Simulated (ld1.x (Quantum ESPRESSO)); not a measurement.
Before and after: TM potential for californium

- Element: Cf (Z = 98)
- Generator: ld1.x (Quantum ESPRESSO) 7.5
- Type: norm-conserving Troullier–Martins (Kleinman–Bylander form)
- Functional: PBE
- Relativity: scalar-relativistic
- Frozen core: [Xe] 4f14 5d10 6s2
- Valence charge: 18
- Reference configuration: 5f10 6p6 6d0.5 7s1.5 7p0
- Partial waves: 7s (bound): rc 3.55 bohr; 6p (bound): rc 2.00 bohr; 6d (bound): rc 4.20 bohr; 5f (bound): rc 1.55 bohr
- Local potential: the f channel
- Core correction: a·sin(br)/r model core inside 0.90 bohr

Change: wave 7s (bound): rc 3.55 bohr becomes 7s (bound): rc 5.14 bohr.

Cutoffs: the cutoffs (Ry, on a coarse ladder) from which the occupation-weighted sum of valence levels, in a spherical-Bessel basis at the reference potential, stays within 10 and 1 mRy of its value at 400 Ry; they do not see the model core or the augmentation charge, which bear on the density cutoff. Errors are all-electron minus pseudo energies relative to the spin-unpolarised reference configuration.

How do hardness, ghosts and transferability respond?

The potential gets neither clearly harder nor softer (140 Ry and 180 Ry → 140 Ry and 180 Ry); both files keep a bound ghost (d, p, s); of the 7 tests that both files solve, the error grows in 4 and shrinks in 2 by more than 15 % and 0.3 meV (median size 2.6 → 7.6 meV).

| quantity | base | changed |
| --- | --- | --- |
| cutoff, loose | 140 Ry | 140 Ry |
| cutoff, tight | 180 Ry | 180 Ry |
| bound ghosts | s, p, d | s, p, d |
| error for 5f10 6p6 6d0 7s2 7p0, meV [ΔE -1.60 eV] | +2.6 | +4.7 |
| error for 5f10 6p6 6d0 7s1 7p0, meV [ΔE 4.99 eV] | -0.2 | +0.3 |
| error for 5f10 6p6 6d0 7s0 7p0, meV [ΔE 17.32 eV] | -26 | -167 |
| error for 5f10 6p6 6d0 7s1.5 7p0, meV [ΔE 1.02 eV] | +1.9 | +7.6 |
| error for 5f11 6p6 6d0 7s0 7p0, meV [ΔE 5.35 eV] | -202 | -57 |
| error for 5f10 6p6 6d1 7s1 7p0, meV [ΔE 1.60 eV] | -1.6 | +0.2 |
| error for 5f10 6p5 6d0 7s2 7p0, meV [ΔE 27.46 eV] | -47 | +246 |

 A true bound ghost makes a file unfit for plane-wave use even where its test errors are small: the radial tests pick states by their node count and pass the ghost by.

Timing: of two timed runs behind this, the shorter needed 2.7 s of wall time and the longer 3.9 s, on one thread (processor not recorded).
